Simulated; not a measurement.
Relaxations of different proposals for one formula. [SnH2(OH)3]−. Multiplicity 1 throughout.

Calculation: PBE-D3(BJ)/def2-TZVPD with def2 ECPs, restricted.

```
                                             start                                                                                                                                    first stationary point                                                                                                                                                                                           final structure  point group  ΔE (kcal/mol)
-  -----------------------------------------------  --------------------------------------------------------------------------------------------------------------------------------------------------------  --------------------------------------------------------------------------------------------------------------------------------------------------------------------------------------------------------  -----------  -------------
A                  trigonal bipyramidal, trans O/O  first-order saddle (Cs; distorted trigonal bipyramidal, trans O/O; against the end: another conformation, H–O–Sn–O torsions 0/180° against 2/6/101/179°)                                                                                                                                                               same bonds, trigonal bipyramidal, trans O/O           C1            0.0
B                  trigonal bipyramidal, trans H/H                                                                                                                                                   minimum  same bonds, trigonal bipyramidal, trans H/H; against A: O–Sn 2.08/2.09 against 2.05/2.10/2.15 Å; sorted bond angles differing by up to 61°; H–O–Sn–H torsions 0/2/179/180° against 23/86/89/111/130/142°           Cs            1.6
C                                pentagonal planar                                                                                                                                                   minimum                                                                                                                                                               same bonds, trigonal bipyramidal, trans O/O           C1            0.0
D                                pentagonal planar                                                                                                                                                   minimum                                                                                                                                                               same bonds, trigonal bipyramidal, trans O/O           C1            0.0
E  square pyramidal, H at the apex, trans H/O, O/O                                                                                                                                                   minimum                                                                                                                                                               same bonds, trigonal bipyramidal, trans O/O           C1            0.0
F  square pyramidal, O at the apex, trans H/O, H/O                                                                                                                                                   minimum                                                                                                                                                               same bonds, trigonal bipyramidal, trans O/O           C1            0.0
```

A symmetric start tends to keep its symmetry and may stop on a saddle point; such points were followed down their imaginary modes. ΔE is the electronic energy of the final structure above the lowest one found. Bonds are judged by distance (1.2 times the sum of covalent radii, 1.32 for bridging hydrogen, 1.5 where pieces are held stiffly; atoms across a flat four-ring of two O, N, S or halogen bridges, and doubly bridged s-block atoms, are not joined). A few starts can't show that the lowest structure is among them.
